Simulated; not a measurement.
Reactions of Ge2H7N (`[GeH3][NH][GeH3]`).

Isolated molecules relaxed with PBE0-D4/def2-TZVP; ΔE leaves out vibrations. CCSD(T)/CBS is the MP2 limit (def2-TZVPP, def2-QZVPP) plus CCSD(T) − MP2 in def2-TZVPP, frozen cores. This one scheme is used for every species. For Ge outer-core shells are correlated without core-valence functions, which leaves a few kJ/mol of doubt a bond. Scalar relativity is left out up to krypton. One conformer a species, not always the lowest.

```json
{"reaction": "`[GeH3][NH][GeH3]` + acetic acid → `CC(=O)[O][GeH3]` + `[NH2][GeH3]`", "HF/CBS(def2) (kJ/mol)": "-28", "CCSD(T)/CBS(def2) (kJ/mol)": "-25"}
{"reaction": "`[GeH3][NH][GeH3]` + `F[SiH]1CN1` → `F[SiH]1C[N]1[GeH3]` + `[NH2][GeH3]`", "HF/CBS(def2) (kJ/mol)": "-21", "CCSD(T)/CBS(def2) (kJ/mol)": "-17"}
{"reaction": "`[GeH3][NH][GeH3]` + `C=C[SiH2]S` → `C=C[SiH2][S][GeH3]` + `[NH2][GeH3]`", "HF/CBS(def2) (kJ/mol)": "-31", "CCSD(T)/CBS(def2) (kJ/mol)": "-45"}
{"reaction": "`[GeH3][NH][GeH3]` + `BO` → `B[O][GeH3]` + `[NH2][GeH3]`", "HF/CBS(def2) (kJ/mol)": "-25", "CCSD(T)/CBS(def2) (kJ/mol)": "-13"}
{"reaction": "`[GeH3][NH][GeH3]` + HCl → `[Cl][GeH3]` + `[NH2][GeH3]`", "HF/CBS(def2) (kJ/mol)": "-76", "CCSD(T)/CBS(def2) (kJ/mol)": "-60"}
{"reaction": "`[GeH3][NH][GeH3]` + `FC1O[SiH2]1` → `F[C@H]1O[Si@H]1[GeH3]` + `[NH2][GeH3]`", "HF/CBS(def2) (kJ/mol)": "4", "CCSD(T)/CBS(def2) (kJ/mol)": "-14"}
{"reaction": "`[GeH3][NH][GeH3]` + `N[SiH3]` → `[SiH3][NH][GeH3]` + `[NH2][GeH3]`", "HF/CBS(def2) (kJ/mol)": "-2", "CCSD(T)/CBS(def2) (kJ/mol)": "-1"}
{"reaction": "`[GeH3][NH][GeH3]` + `CO[SiH](C)F` → `CO[Si](C)(F)[GeH3]` + `[NH2][GeH3]`", "HF/CBS(def2) (kJ/mol)": "22", "CCSD(T)/CBS(def2) (kJ/mol)": "0"}
{"reaction": "`[GeH3][NH][GeH3]` + `CSS` → `CS[S][GeH3]` + `[NH2][GeH3]`", "HF/CBS(def2) (kJ/mol)": "-31", "CCSD(T)/CBS(def2) (kJ/mol)": "-40"}
{"reaction": "`[GeH3][NH][GeH3]` + `CO[SiH2]Cl` → `CO[SiH](Cl)[GeH3]` + `[NH2][GeH3]`", "HF/CBS(def2) (kJ/mol)": "24", "CCSD(T)/CBS(def2) (kJ/mol)": "5"}
```

Largest T1 diagnostic: 0.015, for `FC1O[SiH2]1`.

Wall times of runs on species here (2 to 15 atoms): PBE0-D4/def2-TZVPP single point (22 runs), 0.2 to 13 s each on 2 to 4 threads, plus one NVIDIA H100 GPU for 2 of the runs; PBE0-D4/def2-TZVP relaxation (22 runs), 0.65 to 77 s each on 2 to 4 threads, plus one NVIDIA H100 GPU for 3 of the runs; CCSD(T)/def2-QZVPP single point (3 runs), 0.95 to 49 s each on 2 to 4 threads; PBE0-D4/def2-TZVP vibrational analysis (20 runs), 1.5 s to 4.8 min each on 2 to 4 threads, plus one NVIDIA H100 GPU for 2 of the runs. They ran on various AMD EPYC and Arm Neoverse processors (where recorded). Some hosts and some GPUs were shared with other jobs. The program was a development build.
